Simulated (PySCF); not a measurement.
Molecule: `C[Si@@](N)(F)[SiH3]`, CH8FNSi2.

Atoms are numbered as in `[CH3:1][Si@@:2]([NH2:3])([F:4])[SiH3:5]`. Each H is labelled by its parent atom.

Spin–spin couplings on one PBE0-D3(BJ)/def2-SVP geometry, PySCF, gas phase, non-relativistic, equivalent pairs averaged (spin–dipole term only in couplings to heteroatoms); isotopes 29Si, 19F, 1H, 13C, 15N; basis pcJ-1.

How do the couplings (Hz) change with the functional? Times are CPU seconds on 1 thread of an Arm Neoverse V1, shared host.

Results:


```
functional  functions  1J(Si2,F4)  1J(Si5,H(Si5))  1J(Si2,Si5)  1J(C1,H(C1))  1J(C1,Si2)  1J(N3,H(N3))  1J(Si2,N3)  core-s
        HF        223       242.0          -241.8        205.1         153.2      -107.9         -94.9        29.3      40
       LDA        223       485.2          -164.6         87.3         101.1       -41.0         -66.2         0.6      22
       PBE        223       480.3          -181.7         99.3         119.5       -52.3         -73.5         3.4      34
       KT2        223       460.6          -210.3         98.9         126.1       -45.4         -79.2         2.1      36
      PBE0        223       419.5          -190.1        119.3         122.6       -62.0         -76.2         8.8      52
     B97-2        223       407.6          -201.8        134.0         117.3       -69.7         -73.6        13.1      50
 BHandHLYP        223       366.1          -216.5        148.0         139.2       -77.3         -85.6        14.4      52
 CAM-B3LYP        223       411.3          -198.9        131.3         127.6       -64.9         -79.4         9.3      70
```
